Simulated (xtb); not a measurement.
C$_{4}$H$_{13}$OSi$_{2}$, charge +1, singlet, from a rough starting geometry (a state made from the parent by changing its charge); GFN2-xTB (xtb 6.7.1).

The xtb input:
```
$ xtb mol.xyz --gfn 2 --chrg 1 --opt vtight --json

# file mol.xyz
20

C      2.90456844    -1.03869655     0.74993766
Si     1.61222586     0.06555660    -0.03392585
C      1.92998245     1.59008163    -1.06435877
O      0.05403249    -0.26702079     0.26434868
Si    -1.60989245    -0.62388917     0.56015033
C     -2.27590105     1.02909944     1.19442483
C     -2.18372069    -1.18262800    -1.16097168
H      3.36938457    -0.60286341     1.60242001
H      2.53273559    -2.01919065     1.00426925
H      3.76199456    -1.21930182     0.01165737
H      0.95711916     2.15014851    -1.30998766
H      2.40439531     1.34261606    -1.99803361
H      2.53272188     2.29829967    -0.50891146
H     -1.51064038    -1.71012087     1.48470055
H     -3.27478558     0.88548506     1.62928481
H     -2.45322878     1.72567673     0.27377220
H     -1.65444645     1.48572221     1.82936800
H     -3.29271191    -1.20230354    -1.18055420
H     -1.95175163    -0.44099308    -1.92896216
H     -1.76271475    -2.08228472    -1.51027306
```

The log (banner, timings and long lists left out):

```
   ID    Z sym.   atoms
    1    6 C      1, 3, 6, 7
    2   14 Si     2, 5
    3    8 O      4
    4    1 H      8-20

           -------------------------------------------------
          |                Calculation Setup                |
           -------------------------------------------------

           -------------------------------------------------
          |                 G F N 2 - x T B                 |
           -------------------------------------------------

          ...................................................
          :                      SETUP                      :
          :.................................................:
          :  # basis functions                  53          :
          :  # atomic orbitals                  51          :
          :  # shells                           29          :
          :  # electrons                        42          :
          :  max. iterations                   250          :
          :  Hamiltonian                  GFN2-xTB          :
          :  restarted?                      false          :
          :  GBSA solvation                  false          :
          :  PC potential                    false          :
          :  electronic temp.          300.0000000     K    :
          :  accuracy                    1.0000000          :
          :  -> integral cutoff          0.2500000E+02      :
          :  -> integral neglect         0.1000000E-07      :
          :  -> SCF convergence          0.1000000E-05 Eh   :
          :  -> wf. convergence          0.1000000E-03 e    :
          :  Broyden damping             0.4000000          :
          :  net charge                          1          :
          :  unpaired electrons                  0          :
          ...................................................

 iter      E             dE          RMSdq      gap      omega  full diag
   1    -22.4932213 -0.224932E+02  0.601E+00    5.20       0.0  T
   2    -22.6502036 -0.156982E+00  0.553E+00    2.83       1.0  T
   3    -22.6684612 -0.182576E-01  0.374E+00    3.13       1.0  T
   4    -22.6501257  0.183355E-01  0.175E+00    2.19       1.0  T
   5    -22.6709288 -0.208031E-01  0.559E-01    3.06       1.0  T
   6    -22.6719779 -0.104914E-02  0.363E-01    2.86       1.0  T
   7    -22.6723413 -0.363354E-03  0.120E-01    2.94       1.0  T
   8    -22.6723679 -0.266977E-04  0.652E-02    3.02       1.0  T
[...]
 * total energy  :   -22.3959839 Eh     change       -0.5152751E-06 Eh
 * total energy  :   -22.3959844 Eh     change       -0.4741573E-06 Eh
 * total energy  :   -22.3959849 Eh     change       -0.5053833E-06 Eh
 * total energy  :   -22.3959853 Eh     change       -0.4044559E-06 Eh
 * total energy  :   -22.3959862 Eh     change       -0.9317215E-06 Eh
 * total energy  :   -22.3959868 Eh     change       -0.5874933E-06 Eh
 * total energy  :   -22.3959872 Eh     change       -0.4091404E-06 Eh
 * total energy  :   -22.3959872 Eh     change        0.3960911E-07 Eh
 * total energy  :   -22.3959875 Eh     change       -0.3603178E-06 Eh
 * total energy  :   -22.3959874 Eh     change        0.8207352E-07 Eh
 * total energy  :   -22.3959877 Eh     change       -0.2057923E-06 Eh
 * total energy  :   -22.3959877 Eh     change       -0.5269508E-07 Eh
   *** GEOMETRY OPTIMIZATION CONVERGED AFTER 49 ITERATIONS ***
         :: total energy             -22.395987707166 Eh    ::
[...]
     #   Z sym  total        # sym  WBO       # sym  WBO       # sym  WBO
 ---------------------------------------------------------------------------
     1   6 C    3.982 --     2 Si   0.990    10 H    0.959     8 H    0.953
                             9 H    0.945
     2  14 Si   3.789 --     4 O    1.553     1 C    0.990     3 C    0.990
     3   6 C    3.983 --     2 Si   0.990    13 H    0.958    12 H    0.953
                            11 H    0.946
     4   8 O    2.438 --     2 Si   1.553     5 Si   0.697
     5  14 Si   3.635 --     6 C    0.947     7 C    0.946    14 H    0.879
                             4 O    0.697
     6   6 C    3.986 --    15 H    0.981    17 H    0.974    16 H    0.967
                             5 Si   0.947
     7   6 C    3.986 --    18 H    0.981    20 H    0.974    19 H    0.967
                             5 Si   0.946
     8   1 H    0.988 --     1 C    0.953
     9   1 H    0.986 --     1 C    0.945
    10   1 H    0.988 --     1 C    0.959
    11   1 H    0.986 --     3 C    0.946
    12   1 H    0.988 --     3 C    0.953
    13   1 H    0.988 --     3 C    0.958
    14   1 H    0.998 --     5 Si   0.879
    15   1 H    0.995 --     6 C    0.981
    16   1 H    0.995 --     6 C    0.967
    17   1 H    0.996 --     6 C    0.974
    18   1 H    0.995 --     7 C    0.981
    19   1 H    0.995 --     7 C    0.967
    20   1 H    0.996 --     7 C    0.974
 ---------------------------------------------------------------------------

Topologies differ in total number of bonds
Writing topology from bond orders to xtbtopo.mol

molecular dipole:
                 x           y           z       tot (Debye)
 q only:        1.465      -0.008       0.068
   full:        1.717       0.136      -0.057       4.380
molecular quadrupole (traceless):
                xx          xy          yy          xz          yz          zz
 q only:       14.777       2.057      -5.937      -1.533      -2.938      -8.841
  q+dip:       14.653       1.186      -5.752      -0.762      -3.226      -8.901
   full:       15.657       2.075      -7.114      -1.300      -0.924      -8.543

optimized geometry written to: xtbopt.xyz

           -------------------------------------------------
          | TOTAL ENERGY              -22.395987707166 Eh   |
          | GRADIENT NORM               0.000050952591 Eh/α |
          | HOMO-LUMO GAP               3.296224943117 eV   |
           -------------------------------------------------
```
